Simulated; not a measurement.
`FC[SiH2]I` + HCl → `Cl[SiH2]I` + `CF`  (ligand exchange at the Si–C bond)

Program: an electronic-structure code. Geometries: PBE0-D4/def2-TZVP. ΔE: electronic, gas phase. CCSD(T)/CBS is the MP2 limit (def2-TZVPP, def2-QZVPP) plus CCSD(T) − MP2 in def2-TZVPP, frozen cores. This one scheme is used for every species. Functionals use def2-TZVPP. B3LYP here is the variant with VWN-RPA as its local correlation; programs differ in this. def2 core potentials past Kr. For I outer-core shells are correlated without core-valence functions, which leaves a few kJ/mol of doubt a bond. Each species was taken in one conformer, which may not be the lowest.

Problem. Is it downhill or uphill in electronic energy at CCSD(T)/CBS, and by how much? (An estimate is asked.)

Solution. Computed: Downhill: ΔE = -1.17 eV.

Problem. What do these levels give: B3LYP-D4, ωB97X-V, B2PLYP, r2SCAN, PBE0, HF/def2-TZVPP? (Best estimate.)

Solution. The program gave: B3LYP-D4 -1.16, ωB97X-V -1.15, B2PLYP -1.19, r2SCAN -1.18, PBE0 -1.16, HF/def2-TZVPP -1.29 eV.

Largest T1 diagnostic among the species: 0.010.

From PBE to PBE0 (25 % exact exchange), in def2-TZVPP and without D4, ΔE moves by −0.04 eV. In def2-TZVPP, CCSD(T) changes the Hartree–Fock value by +0.15 eV (the triples alone add +0.01 eV) and MP2 changes it by +0.08 eV.

Wall times of runs on species here (2 to 8 atoms): PBE0-D4/def2-TZVPP single point (4 runs), 0.2 to 2.6 s each; MP2/def2-QZVPP single point (2 runs), 6 to 14 s each. They ran on 2 to 4 threads of Arm Neoverse V1 (where recorded). Some hosts were shared, and the program was a development build.
